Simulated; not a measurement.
Reactions of `F[SiH2]O[SiH3]`.

Isolated molecules relaxed with PBE0-D4/def2-TZVP; ΔE leaves out vibrations. CCSD(T)/CBS adds triple-zeta CCSD(T) − MP2 to the extrapolated MP2 energy (def2 sets, frozen cores). This one scheme is used for every species. Functionals use def2-TZVPP. No spin–orbit coupling; open shells (•) take unrestricted orbitals. For Ge outer-core shells are correlated without core-valence functions, which leaves a few kJ/mol of doubt a bond. Scalar relativity is left out up to krypton. One conformer a species, not always the lowest.

| reaction | CCSD(T)/CBS(def2) (kJ/mol) |
| --- | --- |
| `F[SiH2]O[SiH3]` + `C=C[SiH2]O` → `C=C[SiH2]O[SiH2]F` + `O[SiH3]` | -2 |
| `F[SiH2]O[SiH3]` + `BCN[SiH2]C` → `BCN[SiH3]` + `C[SiH2]O[SiH2]F` | -5 |
| `F[SiH2]O[SiH3]` → `O[SiH2]F` + `[SiH2]` | 339 |
| `F[SiH2]O[SiH3]` + `[SiH3]`• → `F[SiH2]O[SiH2]`• + SiH₄ | 8 |
| `F[SiH2]O[SiH3]` + `CNB(C)C` → `CNB(C)[SiH3]` + `CO[SiH2]F` | ? |
| `F[SiH2]O[SiH3]` + `NC[O][GeH3]` → `NCO[SiH3]` + `F[SiH2][O][GeH3]` | 2 |
| `F[SiH2]O[SiH3]` → H₂ + `F[Si]O[SiH3]` | ? |
| `F[SiH2]O[SiH3]` + `C#CC=S` → `[SiH3]C#CC=S` + `O[SiH2]F` | ? |
| `F[SiH2]O[SiH3]` + `N[SiH3]` → `[SiH3]N[SiH2]O[SiH3]` + H–F | 72 |

(1) Fill in the missing values. (An estimate is asked.)

Largest T1 diagnostic: 0.016, for `C#CC=S`.

Answers

(1) The program gave: `F[SiH2]O[SiH3]` + `CNB(C)C` → `CNB(C)[SiH3]` + `CO[SiH2]F`: +216.4 kJ/mol; `F[SiH2]O[SiH3]` → H₂ + `F[Si]O[SiH3]`: +161.1 kJ/mol; `F[SiH2]O[SiH3]` + `C#CC=S` → `[SiH3]C#CC=S` + `O[SiH2]F`: +63.4 kJ/mol.

Wall times of runs on species here (2 to 15 atoms): PBE0-D4/def2-TZVPP single point (25 runs), 0.05 to 6 s each on 2 to 4 threads, plus one NVIDIA H100 GPU for 2 of the runs; PBE0-D4/def2-TZVP vibrational analysis (22 runs), 0.15 s to 4.7 min each on 2 to 4 threads, plus one NVIDIA H100 GPU for one of the runs. They ran on various AMD EPYC, Arm Neoverse and Intel Xeon processors (where recorded). Some hosts and some GPUs were shared, so the times are rough. The program was a development build.
